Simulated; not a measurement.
Results of a calculation; reference values are marked as such.
All-electron atom: the hassium ion Hs2+ in [Hg] 5f14 6p5.75 6d5 7s1 6f0.25 (fractional occupations, a model configuration).

Code: a radial shooting solver on a logarithmic mesh with Libxc functionals. Model: scalar-relativistic Kohn-Sham, r2SCAN, spin-polarised, spherical densities, finite nucleus; open shells are filled with parallel spins first (spin-orbit coupling, left out, can overturn this in heavy ions); meta-GGA in the generalised Kohn-Sham scheme; Fermi nuclear charge, rms radius 5.97 fm (estimated from 0.836 A^(1/3) + 0.57 fm).

Energy parts (eV):
total: -1157277.04
kinetic: 1486474.28
electron-nucleus: -3041534.24
Hartree: 415079.13
exchange-correlation: -17296.21

Orbitals (lengths in bohr, moments of r in powers of bohr; r(max) is where P^2 peaks):
| orbital | occ. | eigenvalue (eV) | r(max) |
|---|---|---|---|
| 1s up | 1 | -174323.0 | 0.005801 |
| 1s down | 1 | -174323.0 | 0.005801 |
| 2s up | 1 | -34917.56 | 0.03681 |
| 2s down | 1 | -34917.32 | 0.03681 |
| 2p up | 3 | -26904.99 | 0.03346 |
| 2p down | 3 | -26904.77 | 0.03346 |
| 3s up | 1 | -9291.435 | 0.1059 |
| 3s down | 1 | -9291.392 | 0.1059 |
| 3p up | 3 | -7136.190 | 0.1132 |
| 3p down | 3 | -7136.141 | 0.1132 |
| 3d up | 5 | -5719.654 | 0.09364 |
| 3d down | 5 | -5719.507 | 0.09364 |
| 4s up | 1 | -2618.114 | 0.2348 |
| 4s down | 1 | -2617.930 | 0.2348 |
| 4p up | 3 | -1918.122 | 0.2595 |
| 4p down | 3 | -1917.986 | 0.2595 |
| 4d up | 5 | -1376.054 | 0.2621 |
| 4d down | 5 | -1375.871 | 0.2621 |
| 4f up | 7 | -858.1029 | 0.2222 |
| 4f down | 7 | -857.9135 | 0.2223 |
| 5s up | 1 | -666.3013 | 0.4718 |
| 5s down | 1 | -665.7547 | 0.4718 |
| 5p up | 3 | -437.8840 | 0.5351 |
| 5p down | 3 | -437.4508 | 0.5352 |
| 5d up | 5 | -244.0190 | 0.5902 |
| 5d down | 5 | -243.6357 | 0.5904 |
| 5f up | 7 | -65.6455 | 0.6686 |
| 5f down | 7 | -64.7869 | 0.6679 |
| 6s up | 1 | -128.5763 | 0.9570 |
| 6s down | 1 | -126.8541 | 0.9530 |
| 6p up | 3 | -71.0464 | 1.164 |
| 6p down | 2.75 | -67.3721 | 1.151 |
| 6d up | 5 | -26.6520 | 1.553 |
| 6d down | 0 | -21.0100 | 1.510 |
| 6f up | 0.25 | -5.3087 | 5.154 |
| 7s up | 1 | -26.7472 | 2.192 |
| 7s down | 0 | -20.7256 | 2.239 |
| 7p up | 0 | -15.1547 | 2.885 |
| 7d up | 0 | -7.3370 | 4.966 |

The highest occupied level is 6f up at -5.309 eV. The configuration is held as typed, so some empty levels lie below it. The density falls to 0.001 e/bohr^3 at r = 3.96 bohr. Spin moment in Bohr magnetons: 6.5. Summed over all electrons, <r^2> = 69.35 bohr^2, which gives a Langevin (diamagnetic) susceptibility term of -54.9 x 10^-6 cm^3/mol. The spin density at the nucleus is 1255 e/bohr^3 (1s 3, 2s -14, 3s 13, 4s 22, 5s 6, 6s -264, 7s 1491). The electron density at the nucleus is 2.819e+07 e/bohr^3 (large components only).

Time and hardware: the calculation behind this took 0.47 s on one thread (processor not recorded).
